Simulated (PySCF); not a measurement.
## HAt and its ions

PBE0; H cc-pVTZ, At cc-pVTZ-PP with ECP60; scalar-relativistic core potentials (PySCF 2.14). Neutral (UKS): singlet (closed shell), Re = 1.703 Å, ωe = 2180 cm⁻¹, De = 3.05 eV, HOMO -7.51 eV, LUMO -1.01 eV.

HAt⁺ (UKS): doublet (π ↑), Re = 1.722 Å, ωe = 2104 cm⁻¹. The energies at the minima are -263.09126 hartree for HAt and -262.72127 for HAt⁺.

Work out the adiabatic ionisation energy, without and with harmonic zero-point energies (1 hartree = 27.2114 eV, 1 eV = 8065.5 cm⁻¹), and the change of the bond length.

At PBE0: 0.36999 hartree = 10.068 eV between the minima; the zero-point term (2104.0 − 2180.0)/2 cm⁻¹ = -0.005 eV makes it 10.063 eV. Re changes by +1.9 pm against the neutral. Minus the HOMO energy is 7.51 eV, -2.56 eV from the value between the minima; self-interaction puts the Kohn–Sham level too high, less so with exact exchange. The electron leaves a π orbital, which is non-bonding in a hydride.

These are scalar-relativistic numbers at best; spin–orbit coupling would shift them, the dissociation energy most. States were picked by a PBE0 search and need not be the measured ground states.
